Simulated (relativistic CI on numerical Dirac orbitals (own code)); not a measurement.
## Inner-shell lines of Ar I

Calculated at this level of theory: Dirac-Coulomb-Breit CI, KLI orbitals optimised for each configuration, a model potential for QED, valence Slater integrals scaled by 0.9 (own radial code, finite nucleus).

CI space (outside the closed core 1s2 2s2 3s2 3p6): 2p⁶, 2p⁵3d, 2p⁵4s, 2p⁵4d. Levels of other configurations are missing.

The table holds the strongest lines. The upper levels have an inner-shell vacancy. Auger decay, open to those above the ionisation limit, is not computed, and radiative decays to configurations outside the model are missing too. Absolute energies can be off by a few tenths of a per cent, so close lines can change order. LS names give the leading component, which can be well under half, for lower levels too. Brackets number the levels in order of energy.

```csv
λ (Å),Upper,Lower,A (s⁻¹),gA (s⁻¹)
50.7897,2p⁵4s ¹P°1 [3],2p⁶ ¹S0 [1],2.97e+09,8.90e+09
50.3479,2p⁵4s ³P°1 [5],2p⁶ ¹S0 [1],1.96e+09,5.89e+09
50.3077,2p⁵3d ³P°1 [7],2p⁶ ¹S0 [1],6.64e+08,1.99e+09
50.2984,2p⁵3d ¹P°1 [13],2p⁶ ¹S0 [1],1.34e+10,4.02e+10
50.1676,2p⁵4d ³P°1 [15],2p⁶ ¹S0 [1],4.69e+08,1.41e+09
50.1595,2p⁵4d ¹P°1 [21],2p⁶ ¹S0 [1],1.37e+10,4.11e+10
49.864,2p⁵3d ³D°1 [25],2p⁶ ¹S0 [1],8.21e+09,2.46e+10
49.7276,2p⁵4d ³D°1 [29],2p⁶ ¹S0 [1],7.50e+09,2.25e+10
```

Run time: the calculation behind this took 0.56 s of wall time on one thread (processor not recorded).
